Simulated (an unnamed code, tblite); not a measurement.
Forces on AlH2(iPr) (C3H9Al) at its r2SCAN-D4/def2-SVP geometry. Charge 0, multiplicity 1.

The xTB rows come from tblite.

GFN1-xTB (tblite), largest force 0.65 eV/Å:

```xyz
13
positions Å, forces eV/Å
Al    0.290    1.260   -1.406   -0.062    0.390   -0.220
H     1.398    2.397   -1.252   -0.183   -0.147   -0.105
H    -0.727    1.319   -2.634    0.205    0.049    0.144
C     0.236   -0.248   -0.130    0.234   -0.084   -0.239
C    -1.114   -0.976   -0.075   -0.426   -0.274    0.382
C     0.746    0.108    1.274   -0.105   -0.087    0.633
H     0.974   -0.956   -0.574   -0.134   -0.071    0.231
H    -1.463   -1.291   -1.072    0.188    0.105    0.100
H    -1.903   -0.335    0.356    0.229   -0.103   -0.110
H    -1.062   -1.881    0.558    0.054    0.248   -0.225
H     0.818   -0.788    1.918    0.020    0.225   -0.254
H     1.743    0.580    1.253   -0.160   -0.093   -0.151
H     0.066    0.811    1.787    0.141   -0.159   -0.186
```

GFN2-xTB (tblite), largest force 0.83 eV/Å:

```
Al -0.037 0.669 -0.489
H -0.336 -0.257 -0.121
H 0.313 0.073 0.300
C 0.098 -0.250 0.077
C -0.492 -0.310 0.252
C 0.027 -0.014 0.638
H -0.107 -0.157 0.274
H 0.232 0.192 0.253
H 0.369 -0.154 -0.173
H 0.052 0.309 -0.262
H 0.012 0.282 -0.295
H -0.337 -0.137 -0.160
H 0.207 -0.248 -0.295
```

PBE-D4/def2-TZVP (unnamed code), largest force 0.14 eV/Å:

```
Al -0.003 -0.023 0.030
H 0.063 0.068 0.010
H -0.061 0.004 -0.072
C 0.075 -0.124 -0.007
C -0.113 -0.031 -0.002
C 0.030 0.051 0.104
H -0.044 0.042 0.024
H 0.021 0.029 0.051
H 0.051 -0.033 -0.027
H 0.009 0.041 -0.027
H -0.006 0.034 -0.039
H -0.061 -0.018 -0.008
H 0.039 -0.041 -0.038
```

Wall time with 13 atoms in the input: PBE-D4/def2-TZVP single point in the unnamed code, 0.95 s on 4 threads, on Intel Xeon 6975P-C. Time covers all that its run computed. The hosts were shared with other jobs. The unnamed code was a development build.
